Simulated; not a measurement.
W(NH)2(CH2SiH3)2 (C₂H₁₂N₂Si₂W). The state is a triplet with charge 0. Geometry r2SCAN-D4/def2-SVP, that of the neutral singlet; atoms count from 1.

```
atom   x (Å)   y (Å)   z (Å)
  W1   0.219   0.066  -0.022
  N2   1.324  -0.684   1.127
  H3   2.241  -0.841   1.541
  N4   0.994   1.193  -1.134
  H5   1.795   1.693  -1.513
  C6  -1.199   1.165   1.103
 Si7  -0.567   2.535   2.226
  H8  -1.913   1.607   0.377
  H9  -1.743   0.429   1.729
 H10   0.339   1.973   3.272
 H11   0.187   3.558   1.439
 H12  -1.698   3.232   2.921
 C13  -0.622  -1.490  -1.185
Si14   0.547  -2.588  -2.170
 H15  -1.191  -2.134  -0.483
 H16  -1.337  -1.018  -1.888
 H17   1.359  -1.774  -3.123
 H18   1.473  -3.316  -1.251
 H19  -0.210  -3.608  -2.967
```

In the def2 sets W takes a core potential; there is no spin–orbit coupling. At PBE0-D4/def2-TZVP a singlet of charge 0 lies 3.77 eV below the triplet at the same geometry.

(1) Estimate the Mulliken populations from the PBE0/def2-TZVP orbitals of the program.

(2) Where does the spin sit?

(3) And the Mayer bond orders between heavy atoms (over 0.3)?

Answers

(1) 
```
atom  charge (e)  spin (α − β)  d electrons
  W1        0.99          0.66         3.90
  N2       -0.57          0.49            –
  H3        0.25         -0.02            –
  N4       -0.56          0.49            –
  H5        0.25         -0.02            –
  C6       -0.58          0.14            –
 Si7        0.14          0.03            –
  H8        0.17         -0.01            –
  H9        0.17         -0.01            –
 H10       -0.03          0.00            –
 H11       -0.03          0.00            –
 H12       -0.02          0.03            –
 C13       -0.58          0.14            –
Si14        0.14          0.03            –
 H15        0.17         -0.01            –
 H16        0.17         -0.01            –
 H17       -0.03          0.00            –
 H18       -0.03          0.00            –
 H19       -0.02          0.03            –
```
Mulliken values depend strongly on the basis.

(2) Summed by element: W 0.66, N 0.98, H 0.02, C 0.29, Si 0.05, of 2 unpaired in all. Largest on single atoms: W1 0.66, N4 0.49, N2 0.49.

(3) W1–N2 1.84 (1.76 Å); W1–N4 1.83 (1.76 Å); W1–C6 0.86 (2.12 Å); W1–C13 0.86 (2.12 Å); C6–Si7 1.03 (1.88 Å); C13–Si14 1.03 (1.88 Å).
